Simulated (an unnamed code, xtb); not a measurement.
Stretching the Si1–H2 bond in BrHSi (SMILES [SiH]Br) (multiplicity 1 held, fragments rigid). Energies count from the point at 1.524 Å.
Geometry at that point (charge 0, multiplicity 1):
```xyz
3

Si    -0.89670    -0.76105     1.06218
H     -1.89252    -1.22929     0.00777
Br     0.41275     0.33954    -0.42510
```

Restricted levels (R-, RO-) in cc, def2 and unpolarised 6-31G sets keep to the state of the molecule at rest. Unrestricted levels (U-) break spin symmetry where that is lower. Curves can end on different states.

Cores are frozen in the correlated methods. Filled d and f shells under p-block atoms count as core.

The values were computed with the unnamed code (Gaussian basis) for Hartree–Fock, density functionals and correlated methods; xtb for the GFN methods. Each number belongs to the level named beside it. The GFN methods have no spin term and hold the electronic entropy of 300 K.

Question: One of these levels gives 2.943 eV for the energy at R = 4.877 Å. Which one is it?
A. GFN2-xTB
B. R-CCSD(T)/def2-SVP
C. U-SCS-MP2/def2-SVP

Answer: C, U-SCS-MP2/def2-SVP. The others give 3.665 (GFN2-xTB), 2.503 (R-CCSD(T)/def2-SVP). This far out, restricted coupled cluster breaks down and falls well below U-CCSD(T) in the same basis, so the R-CCSD(T) value is a failure of the method and not the bond's true energy.

Doubts at one or more of the structures used: a spin-contaminated determinant (U-SCS-MP2/def2-SVP); a restricted determinant that unrestricted orbitals would lower (R-CCSD(T)/def2-SVP); other coupled-cluster roots lie near (R-CCSD(T)/def2-SVP); T1 above 0.05 (R-CCSD(T)/def2-SVP).

The unnamed code is a quantum-chemistry and plane-wave program.
